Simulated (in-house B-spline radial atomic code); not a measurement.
A run on Al⁻ that did not converge. Method: non-relativistic CAM-B3LYP, spin-polarised, spherical fractional occupations, point nucleus; computed with an all-electron radial atomic-structure program (B-spline basis).

Command:
```bash
python run_scf.py task.json out
```
Settings:
```
Z                13
configuration    [Ne] 3s2 3p2
hamiltonian      nr
method           camb3lyp
spin_polarised   True
```

First and last ten iterations of the last attempt (damped for 15 steps, keeping 80 % of the old Fock matrix, then DIIS):
```
 iter        energy (Eh)    residual
    1        -241.912062    2.03e-01
    2        -242.222107    6.58e-02
    3        -242.289378    4.46e-02
    4        -242.321488    3.02e-02
    5        -242.336954    2.04e-02
    6        -242.147364    2.07e-02
    7        -242.334437    1.14e-02
    8        -242.342274    7.37e-03
    9        -242.346542    4.72e-03
   10        -242.348959    3.00e-03
  111        -242.339237    8.93e-03
  112        -242.326400    1.35e-02
  113        -242.350402    2.07e-03
  114        -242.150741    1.94e-02
  115        -242.150604    1.91e-02
  116        -242.149466    1.92e-02
  117        -242.151541    1.91e-02
  118        -242.152259    1.90e-02
  119        -242.149913    1.90e-02
  120        -242.150150    1.95e-02
 not converged after 120 iterations
```

The smallest residual met was 2.1e-03; the threshold is about 1e-07. No energy from this run should be used.

Timing: the run behind this lasted 4.3 s of wall time on one thread (processor not recorded).
